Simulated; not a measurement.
Eight cases of atomisation energy with Al to Br (electronic energies, kcal/mol), geometries: B3LYP-D3(BJ)/def2-TZVP. Functionals by the program in def2-TZVPD; columns hold the difference against the high level (AFQMC by cisd_afqmc): A = CCSD(T)/CBS(cc-pV(Q+d)Z,cc-pV(5+d)Z) + [CCSDT(Q) - CCSD(T)]/cc-pV(T+d)Z + core + X2C; B = CCSD(T)/CBS(cc-pV(T+d)Z,cc-pV(Q+d)Z) + [CCSDT(Q) - CCSD(T)]/cc-pV(D+d)Z + core + X2C; C = CCSD(T)/CBS(cc-pVQZ,cc-pV5Z) + [CCSDT(Q) - CCSD(T)]/cc-pVTZ + [CCSDTQ - CCSDT(Q)]/cc-pVDZ; D = CCSD(T)/CBS(cc-pVTZ,cc-pVQZ) + [CCSDT(Q) - CCSD(T)]/cc-pVDZ. The cases were drawn at random from those of this class that have a high level and all functionals, leaving out states under which another spin lies or may lie. Left out are anions, K, Ca, elements past Kr, ionisation of Li, Na and Mg, pi-pi* triplets of linear molecules and other triplets made from a closed-shell parent. Runs that doubt their state, and full CI more than 15 mEh from coupled cluster, are set aside; a case stays where another high level and all functionals remain. AFQMC serves as high level only in triple zeta or larger, with a steady walk, a bar under 0.8 kcal/mol and agreement with other high levels or trials where they ran; where none ran, an unstable determinant or (outside 3d species) a high T1 diagnostic also bars it, so strongly correlated cases are thinned. No case was kept or dropped by the size of a functional's miss. Each difference is the functional minus the high level; affinities count positive where energy is released, gaps as the second state minus the first. UHF or UKS for unpaired electrons; spin-orbit terms are left out. Correlated methods leave the cores frozen (noble-gas shells, and filled d and f shells in the p block). Rows without X2C or -DK are non-relativistic. CBS(X,Y): correlation extrapolated as X^-3, Hartree-Fock from the larger set (Q,5: extrapolated as (X+1)exp(-9√X)). A bracket is a step between two methods taken in the basis named. Functionals run without relativity, which enters their misses. 'core' is core correlation in cc-pwCVTZ (1s frozen past Ne), 'X2C' scalar relativity in cc-pVTZ-DK, both at CCSD(T). For partners of very few electrons the exact lower level stands in for a higher one. The UHF reference of C2H3Si (C#C[SiH2], doublet) is spin-contaminated (<S^2> up to 0.10 over the pure value in the sets run).

| case | level | value | PBE | r2SCAN | wB97M-V |
|---|---|---|---|---|---|
| CH5BS (SMILES BSC) | B | 670.7 | 6.3 | 2.7 | 2.0 |
| GaAsH4 (SMILES [GaH2][AsH2]) | C | 317.7 | -2.7 | 4.3 | 1.4 |
| GaOH3 (SMILES [GaH2][OH]) | C | 335.1 | -4.8 | -2.3 | -4.0 |
| CH4BS (SMILES CB[S], doublet) | B | 592.8 | 11.2 | 7.6 | 3.0 |
| BGeH3F (SMILES F[BH][GeH2], doublet) | D | 438.4 | 7.4 | 9.4 | 1.6 |
| C2H5Al (SMILES C=[CH][AlH2]) | B | 666.3 | 1.5 | -1.5 | -0.4 |
| C2H3Si (SMILES C#C[SiH2], doublet) | B | 528.8 | 9.3 | 2.1 | -2.0 |
| AlOH5 (SMILES O.[AlH3]) | A | 466.0 | -11.0 | -4.7 | -1.6 |

Over these rows, PBE: mean +2.2, mean absolute 6.8, median absolute 6.8, largest +11.2; r2SCAN: mean +2.2, mean absolute 4.3, median absolute 3.5, largest +9.4; wB97M-V: mean +0.0, mean absolute 2.0, median absolute 1.8, largest -4.0 kcal/mol. PBE lies above in 5 and below in 3 of the eight.
